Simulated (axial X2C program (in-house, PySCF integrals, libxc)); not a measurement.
## Testing model relations on MtH

A bond curve at the PBE0 level, with spin–orbit coupling, was computed with an in-house all-electron X2C program for linear molecules (integrals from PySCF) (basis Mt dyall-cv3z [14s16p12d9f4g], H dyall-v3z [6s2p1d] (cores contracted in-house)) for the state Ω = 4 (⟨Sz⟩ = 0.91, ⟨Lz⟩ = 3.09 at PBE0). Its fit gives Re = 1.6014 Å, ωe = 2364.2 cm⁻¹, ωexe = 43.6 cm⁻¹ and αe = 1.794e-01 cm⁻¹; the masses are 278.0000 and 1.0078 u. Two-component means X2C with spin–orbit coupling and atomic mean-field Coulomb and Gaunt terms.

(1) Find the reduced mass, Be and the force constant.

(2) Scale the constants to the deuteride (D 2.0141 u) within the Born–Oppenheimer picture.

(3) A Morse curve ties αe to the other constants (Pekeris). How well does that hold?

(4) Where do the fundamental and the first overtone lie?

(5) Estimate De from a Morse curve and compare with the computed well depth of 2.579 eV to Mt + H.

Occupations by symmetry block were frozen at the best pattern of an incomplete PBE0 search. De is counted from the lowest determinant-based energies of the atoms at the same level, without counterpoise correction. Density functionals use the spin component along the axis (collinear). The functionals have no current-density term, which raises determinants with orbital currents, atoms included. With several unpaired electrons one determinant need not be a pure state. The stretched end of a curve changes character and is left out. The lowest spin-free determinant has another configuration (M_S = 1, Λ = 0), so the order of states is uncertain and this need not be the ground state.

## Answers

(1) From the PBE0 values: μ = 1.0042 u. Be = 16.8576/(μ Re²) = 6.546 cm⁻¹. k = 5.8918×10⁻⁷ μ ωe² = 3.31 mdyn/Å.

(2) ρ = √(μH/μD) = 0.7086; ωe = 1675.4, ωexe = 21.9, Be = 3.287 cm⁻¹; the zero-point energy falls by 339 cm⁻¹.

(3) αe(Morse) = 6Be²/ωe × (√(ωexe/Be) − 1) = 1.719e-01 cm⁻¹; the PBE0 curve gives 1.794e-01 cm⁻¹, a ratio of 0.96.

(4) ν(1←0) = ωe − 2ωexe = 2277.0 cm⁻¹; ν(2←0) = 2ωe − 6ωexe = 4466.8 cm⁻¹.

(5) De(Morse) = ωe²/(4ωexe) = 3.974 eV against 2.579 eV computed, a ratio of 1.54. The extrapolation overshoots: the well softens faster than a Morse curve, or the lowest atomic limit lies below the one to which the curve heads.

Run time: the calculation behind this (2 atoms in its input) took 9.6 s of wall time on 2 threads of Arm Neoverse V2. The host was shared, so the time is rough.
